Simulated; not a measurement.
Reactions of C$_{2}$H$_{3}$FO$_{2}$ (`O=CC(O)F`).

Program: an electronic-structure code. Geometries: PBE0-D4/def2-TZVP. ΔE: electronic, gas phase. CBS: MP2 limit from def2 TZ/QZ plus the TZ coupled-cluster correction, frozen cores. This one scheme is used for every species. DFT in def2-TZVPP. For Se outer-core shells are correlated without core-valence functions, which leaves a few kJ/mol of doubt a bond. Scalar relativity is left out up to krypton. One conformer a species, not always the lowest.

```json
{"reaction": "`O=CC(O)F` + `C[SeH]` → `C[Se]C(O)F` + `C=O`", "HF/CBS(def2) (kcal/mol)": "12.2", "CCSD/CBS(def2) (kcal/mol)": "9.7", "B2PLYP (kcal/mol)": "10.0", "PBE-D4 (kcal/mol)": "9.5", "CCSD(T)/CBS(def2) (kcal/mol)": "9.3"}
{"reaction": "`O=CC(O)F` + CH₃NH₂ → `CNC(O)F` + `C=O`", "HF/CBS(def2) (kcal/mol)": "1.4", "CCSD/CBS(def2) (kcal/mol)": "2.4", "B2PLYP (kcal/mol)": "2.8", "PBE-D4 (kcal/mol)": "3.7", "CCSD(T)/CBS(def2) (kcal/mol)": "2.5"}
{"reaction": "`O=CC(O)F` + `O[SiH3]` → `O=CC(O)[SiH2]O` + H–F", "HF/CBS(def2) (kcal/mol)": "-5.5", "CCSD/CBS(def2) (kcal/mol)": "-14.1", "B2PLYP (kcal/mol)": "-11.7", "PBE-D4 (kcal/mol)": "-14.4", "CCSD(T)/CBS(def2) (kcal/mol)": "-15.0"}
{"reaction": "`O=CC(O)F` + `C#CO` → `C#COC=O` + `OCF`", "HF/CBS(def2) (kcal/mol)": "-5.8", "CCSD/CBS(def2) (kcal/mol)": "-3.9", "B2PLYP (kcal/mol)": "-5.9", "PBE-D4 (kcal/mol)": "-5.5", "CCSD(T)/CBS(def2) (kcal/mol)": "-4.1"}
{"reaction": "`O=CC(O)F` + `CCS` → `CCSC=O` + `OCF`", "HF/CBS(def2) (kcal/mol)": "-4.2", "CCSD/CBS(def2) (kcal/mol)": "-6.3", "B2PLYP (kcal/mol)": "-8.7", "PBE-D4 (kcal/mol)": "-11.0", "CCSD(T)/CBS(def2) (kcal/mol)": "-7.5"}
```

Largest T1 diagnostic: 0.016, for `C#COC=O`.

Wall times of runs on species here (2 to 12 atoms): PBE-D4/def2-TZVPP single point (14 runs), 0.2 to 4 s each; PBE0-D4/def2-TZVP vibrational analysis (10 runs), 1.2 s to 2 min each. They ran on 2 to 4 threads of various AMD EPYC, Arm Neoverse and Intel Xeon processors (where recorded). Some hosts were shared, so the times are rough. The program was a development build.
